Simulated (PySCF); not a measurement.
**From a computed spectrum to the compound**

A species of 9 atoms with charge 1 has these harmonic modes (PBE0, small Gaussian bases with core potentials, PySCF 2.14.0):

```json
{"cm⁻¹": "120", "km/mol": "27.9", "symmetry": "b1"}
{"cm⁻¹": "216", "km/mol": "12.2", "symmetry": "a1"}
{"cm⁻¹": "250", "km/mol": "0.0", "symmetry": "a2"}
{"cm⁻¹": "300", "km/mol": "5.4", "symmetry": "b2"}
{"cm⁻¹": "403", "km/mol": "59.2", "symmetry": "a1"}
{"cm⁻¹": "406", "km/mol": "39.1", "symmetry": "b1"}
{"cm⁻¹": "497", "km/mol": "34.4", "symmetry": "b2"}
{"cm⁻¹": "827", "km/mol": "14.9", "symmetry": "b1"}
{"cm⁻¹": "922", "km/mol": "5.1", "symmetry": "a1"}
{"cm⁻¹": "1030", "km/mol": "4.7", "symmetry": "b1"}
{"cm⁻¹": "1040", "km/mol": "11.2", "symmetry": "a1"}
{"cm⁻¹": "1060", "km/mol": "0.0", "symmetry": "a2"}
{"cm⁻¹": "1153", "km/mol": "0.1", "symmetry": "b2"}
{"cm⁻¹": "1351", "km/mol": "167.4", "symmetry": "b2"}
{"cm⁻¹": "1406", "km/mol": "148.0", "symmetry": "a1"}
{"cm⁻¹": "1497", "km/mol": "91.4", "symmetry": "b2"}
{"cm⁻¹": "1570", "km/mol": "403.6", "symmetry": "b2"}
{"cm⁻¹": "1700", "km/mol": "523.2", "symmetry": "a1"}
{"cm⁻¹": "3108", "km/mol": "26.8", "symmetry": "a1"}
{"cm⁻¹": "3108", "km/mol": "16.8", "symmetry": "b2"}
{"cm⁻¹": "3251", "km/mol": "2.7", "symmetry": "a1"}
```

Task: Which species is it, and in which structure?

Result: [Eu(mal)]+ (singlet in the valence; each metal's 4f electrons, 7 of them, lie in its core potential, out of spins and levels):
```xyz
9

Eu    0.0000    0.0000   -0.8370
O     1.3977    0.0000    0.9550
O    -1.3977    0.0000    0.9550
C     1.2327    0.0000    2.2165
C    -1.2327    0.0000    2.2165
C     0.0000    0.0000    2.8785
H     2.1495    0.0000    2.8337
H    -2.1495    0.0000    2.8337
H     0.0000    0.0000    3.9691
```
Ideal gas at 298.15 K and 1 bar: S = 354.4 J/(mol K), Cp = 92.2 J/(mol K), H − H(0 K) = 18.4 kJ/mol (rigid rotor, harmonic modes, spin degeneracy alone, that of the 4f electrons in the core included). An lcecp potential fixes the number of 4f electrons, so in runs with it no electron can move into or out of that shell.
 Other answers can fit too; this one was computed.

The PySCF run behind this (9 atoms in its input) needed 2.4 min of wall time on 2 threads of Arm Neoverse V1. The host was shared with other jobs, which can slow a run.
